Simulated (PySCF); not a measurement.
Np (neptunium, neutral) across methods

[Rn] 5f4 6d1 7s2, one real determinant. Computed with PySCF 2.14 in cc-pVDZ-X2C (9s8p6d4f1g, 100 functions), with the spin-free X2C one-electron Hamiltonian (Gaussian nucleus).

| method | E (hartree) | mean ε 7s α (eV) | mean ε 7s β (eV) | mean ε 6d α (eV) | Σ⟨r²⟩ (bohr²) | ⟨S²⟩ |
| --- | --- | --- | --- | --- | --- | --- |
| PBE0 | -28771.28 | -4.955 | -4.409 | -3.758 | 102.2 | 8.834 |
| r2SCAN | -28771.26 | -4.479 | -3.915 | -3.247 | 102.1 | 9.061 |
| UHF | -28763.43650 | -5.914 | -5.181 | -6.020 | 105.4 | 8.939 |
| LDA | -28755.32 | -4.638 | -4.091 | -2.846 | 101.5 | 8.772 |
| PBE | -28771.98 | -4.444 | -3.891 | -2.879 | 102.1 | 8.828 |

⟨L²⟩ = 40.25 against 72 for a pure L term, so this real determinant mixes terms. Spin-orbit coupling, absent here, splits the open shell strongly. ⟨S²⟩ = 8.83 against 8.75 shows spin contamination.
